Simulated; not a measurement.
Consider the ligand exchange at the Si–N bond: `O[Si](O)(F)N[SiH2]F` + `C#CO` → `C#CO[SiH2]F` + `N[Si](O)(O)F`.

Program: an electronic-structure code. Geometries: PBE0-D4/def2-TZVP. ΔE: electronic, gas phase. CBS: MP2 limit from def2 TZ/QZ plus the TZ coupled-cluster correction, frozen cores. This one scheme is used for every species. Functionals use def2-TZVPP. B3LYP here is the variant with VWN-RPA as its local correlation; programs differ in this. One conformer a species, not always the lowest.

`O[Si](O)(F)N[SiH2]F`:

```xyz
12

O    -0.541    0.581   -2.280
Si   -0.723   -0.094   -0.818
O    -1.345   -1.577   -1.075
F    -1.727    0.735    0.097
N     0.757   -0.056    0.023
Si    1.127    0.583    1.568
F     0.728   -0.442    2.733
H    -1.161    0.324   -2.963
H    -1.587   -2.104   -0.312
H     1.519   -0.536   -0.436
H     2.593    0.767    1.650
H     0.361    1.818    1.816
```

`C#CO`:

Cartesian coordinates in Å:
```
C 0.605 0.010 0.934
C 0.032 0.131 -0.111
O -0.548 0.326 -1.259
H 1.110 -0.102 1.861
H -1.200 -0.365 -1.424
```

`C#CO[SiH2]F`:

```xyz
8

C     1.425   -0.414   -1.746
C     0.714   -0.632   -0.806
O    -0.051   -0.882    0.208
Si   -0.846    0.336    1.022
F    -1.644   -0.420    2.160
H     2.058   -0.235   -2.580
H    -1.796    1.000    0.110
H     0.140    1.246    1.632
```

`N[Si](O)(O)F`:

Cartesian coordinates in Å:
```
N -0.903 0.933 -0.479
Si 0.271 -0.220 -0.109
O -0.528 -1.425 0.641
O 1.492 0.453 0.736
F 1.033 -0.852 -1.357
H -0.655 1.840 -0.835
H -1.830 0.655 -0.753
H -0.127 -2.295 0.617
H 1.247 0.912 1.540
```

```tsv
level	ΔE (eV)
PBE0-D4	-0.23
B3LYP-D4	-0.27
PBE0	-0.26
MP2/def2-TZVPP	-0.31
CCSD/def2-TZVPP	-0.30
CCSD(T)/def2-TZVPP	-0.28
HF/def2-QZVPP	-0.38
MP2/CBS(def2)	-0.31
```

What does CCSD(T)/CBS give? (An estimate is asked.)

Computed: -0.29 eV. The listed levels differ from it by 0.06, 0.02, 0.03, -0.02, -0.01, 0.01, -0.09, -0.02 eV.

Largest T1 diagnostic among the species: 0.013.

The D4 term adds +0.05 eV with B3LYP and +0.03 eV with PBE0; it sums over pairs of atoms, weighted by their polarisabilities, and B3LYP, whose exchange is more repulsive, gets the larger term. In def2-TZVPP, CCSD(T) changes the Hartree–Fock value by +0.09 eV (the triples alone add +0.01 eV) and MP2 changes it by +0.07 eV.

CCSD(T)/CBS has its own doubt, a few kJ/mol and more with outer-core shells, so smaller differences from it don't rank the levels.

Wall-clock times of runs on species here (5 to 12 atoms): PBE0-D4/def2-TZVPP single point (4 runs), 0.45 to 12 s each on 2 to 4 threads, plus one NVIDIA H100 GPU for one of the runs; MP2/def2-QZVPP single point (3 runs), 7.5 to 58 s each on 2 to 4 threads, plus one NVIDIA H100 GPU for one of the runs; CCSD(T)/def2-QZVPP single point, 33 s on 4 threads; PBE0-D4/def2-TZVP relaxation (4 runs), 3.5 s to 2.6 min each on 2 to 4 threads, plus one NVIDIA H100 GPU for one of the runs. They ran on various AMD EPYC, Arm Neoverse and Intel Xeon processors. The hosts and some GPUs were shared, so the times are rough. The program was a development build.
